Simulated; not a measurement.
Effect of the nuclear size on neutral tennessine, [Rn] 5f14 6d10 7s2 7p5. All-electron calculation, Dirac Kohn-Sham, PBE, spin-unpolarised, spherical densities, finite nucleus; open shells fill j = l - 1/2 first; Fermi nuclear charge, rms radius 6.13 fm. Program: a radial shooting solver on a logarithmic mesh with Libxc functionals. The rms radius is varied about that value; shifts are against it.

rms radius (fm)  total energy shift (eV)  density at nucleus (e/bohr^3)  1s1/2 shift (meV)  2s1/2 shift (meV)  6s1/2 shift (meV)  6p1/2 shift (meV)  7s1/2 shift (meV)  7p1/2 shift (meV)  7p3/2 shift (meV)
5.1421                             -1380                      6.672e+07            -476000            -108000               -614               -111               -100              -11.1               4.56
5.5957                              -744                      6.107e+07            -257000             -58400               -331              -60.0              -54.1              -5.99               2.47
6.1289                                 0                      5.551e+07              0.000              0.000              0.000              0.000              0.000              0.000              0.000
6.7295                               835                      5.033e+07             288000              65400                370               67.7               60.5               6.76              -2.78
7.1218                              1380                      4.742e+07             476000             108000                611                112               99.8               11.2              -4.60

Slopes of the eigenvalues against <r^2> in GHz/fm^2, as finite differences over the two radii next to the reference (eigenvalue slopes, not the field-shift constants of lines): 1s1/2 9440000, 2s1/2 2140000, 6s1/2 12100, 6p1/2 2210, 7s1/2 1980, 7p1/2 221, 7p3/2 -90.8.

Run times: 5 timed runs behind this took 0.16 to 0.18 s of wall time each (median 0.17 s), on one thread (processor not recorded).
